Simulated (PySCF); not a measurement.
# How the method moves the HOMO and LUMO of `Cc1cccnc1`

C₆H₇N.
Z-matrix (Å and degrees, PBE0-D3(BJ)/def2-SVP geometry), rows numbered from 1:
```
C 
C   1  1.4991
C   2  1.3976  1  122.26
C   3  1.3917  2  119.63  1   178.61
C   4  1.3941  3  118.40  2     0.08
N   5  1.3300  4  123.01  3     0.25
C   6  1.3284  5  117.93  4    -0.23
H   1  1.0996  2  111.43  3   151.76
H   1  1.0996  2  111.51  3    30.77
H   1  1.1028  2  110.97  3   -88.80
H   3  1.0939  2  119.99  1    -1.54
H   4  1.0921  3  121.12  2   179.87
H   5  1.0961  4  120.39  3  -179.98
H   7  1.0977  2  119.24  1     1.69
```

Basis pcSseg-1 throughout (PySCF), one geometry. Geometry: PBE0-D3(BJ)/def2-SVP; no solvent, vibrations or thermal averaging.

Task: How do the orbital energies, the gap and the dipole change with the method?

Result: 
| method | kind | HOMO (eV) | LUMO (eV) | gap (eV) | μ (D) | SCF cycles |
| --- | --- | --- | --- | --- | --- | --- |
| OPBE | GGA | -5.70 | -1.57 | 4.13 | 2.41 | 16 |
| B97-D | GGA | -5.74 | -1.56 | 4.18 | 2.43 | 15 |
| LDA | LDA | -5.80 | -1.90 | 3.91 | 2.54 | 15 |
| BP86 | GGA | -5.83 | -1.75 | 4.08 | 2.45 | 15 |
| KT2 | GGA | -5.93 | -1.61 | 4.32 | 2.39 | 15 |
| B3LYP | global hybrid | -7.02 | -0.91 | 6.11 | 2.47 | 14 |
| PBE0 | global hybrid | -7.30 | -0.73 | 6.57 | 2.50 | 14 |
| mPW1PW91 | global hybrid | -7.34 | -0.74 | 6.60 | 2.51 | 14 |
| LC-wPBE | range-separated hybrid | -9.87 | 1.41 | 11.28 | 2.54 | 13 |

The HOMO spans 4.17 eV, from OPBE down to LC-wPBE, and the gap runs from 3.91 eV (LDA) to 11.28 eV (LC-wPBE). Over the methods OPBE (0 %), B97-D (0 %), LDA (0 %), BP86 (0 %), KT2 (0 %), B3LYP (20 %), PBE0 (25 %), mPW1PW91 (25 %), a straight line through the gap against the share of exact exchange rises by 0.99 eV for each 10 % (correlation coefficient 0.995). The dipole ranges from 2.39 D (KT2) to 2.54 D (LC-wPBE). This basis has no diffuse functions.

The vertical ΔSCF ionisation energy at CAM-B3LYP/def2-SVPD is 9.31 eV; −ε(HOMO) comes closest to it with LC-wPBE (9.87 eV).

Cost: 9 timed runs behind this (inputs of 14 atoms) took 11 s to 2.5 min of wall time each (median 16 s), on one thread of Arm Neoverse V1 (where recorded). For example: B3LYP/pcSseg-1 NMR shielding, 11 s; LDA/pcSseg-1 NMR shielding, 15 s; BP86/pcSseg-1 NMR shielding, 16 s; OPBE/pcSseg-1 NMR shielding, 17 s; LC-wPBE/pcSseg-1 NMR shielding, 18 s; TDDFT CAM-B3LYP/def2-SVPD, 2.5 min. This isn't a like-for-like benchmark. Some hosts were shared with other jobs, which can slow a run.
